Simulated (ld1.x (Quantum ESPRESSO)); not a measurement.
u(r) = r·R(r): atom against pseudo-atom (U (Z = 92))

Columns: radius, all-electron u(r) and pseudo u(r) of the 6p shell (level -26.15 eV) of uranium in the configuration [Xe] 4f14 5d10 5f3 6s2 6p6 6d1 7s1.5 7p0; PBE, scalar-relativistic, TM scheme, ld1.x (Quantum ESPRESSO) 7.5.

| r (bohr) | all-electron | pseudo |
| --- | --- | --- |
| 0.165 | -0.0225 | 0.0141 |
| 0.330 | 0.2097 | 0.0564 |
| 0.495 | -0.3405 | 0.1271 |
| 0.660 | -0.4411 | 0.2257 |
| 0.825 | -0.1456 | 0.3499 |
| 0.990 | 0.2434 | 0.4922 |
| 1.155 | 0.5615 | 0.6372 |
| 1.320 | 0.7644 | 0.7625 |
| 1.485 | 0.8618 | 0.8445 |
| 1.650 | 0.8800 | 0.8702 |
| 1.815 | 0.8456 | 0.8432 |
| 1.980 | 0.7804 | 0.7802 |
| 2.145 | 0.7000 | 0.7000 |
| 2.310 | 0.6150 | 0.6150 |
| 2.475 | 0.5322 | 0.5322 |
| 2.640 | 0.4552 | 0.4552 |
| 2.805 | 0.3858 | 0.3858 |
| 2.970 | 0.3247 | 0.3247 |
| 3.135 | 0.2718 | 0.2718 |
| 3.300 | 0.2264 | 0.2264 |
| 3.465 | 0.1879 | 0.1879 |
| 3.630 | 0.1554 | 0.1554 |
| 3.795 | 0.1282 | 0.1282 |
| 3.960 | 0.1055 | 0.1055 |
| 4.125 | 0.0866 | 0.0866 |
| 4.290 | 0.0709 | 0.0709 |

How many radial nodes do the two functions have?

The all-electron 6p function has n − l − 1 = 4 (the table is too coarse to show those close to the nucleus); the pseudo-wave has 0, since the states of the same l below it are removed with the core.

At about which radius was the pseudo-wave matched?

2.20 bohr. The columns agree to 0.0005 from 1.98 bohr on; several derivatives are matched, so the curves merge somewhat inside the radius.

Is the pseudo-wave norm-conserving?

Yes: the TM scheme keeps the norm inside the radius equal to the all-electron one, which fixes the energy derivative of the logarithmic derivative at the level.

Timing: the calculation behind this took 4.3 s (wall time) on one thread (processor not recorded).
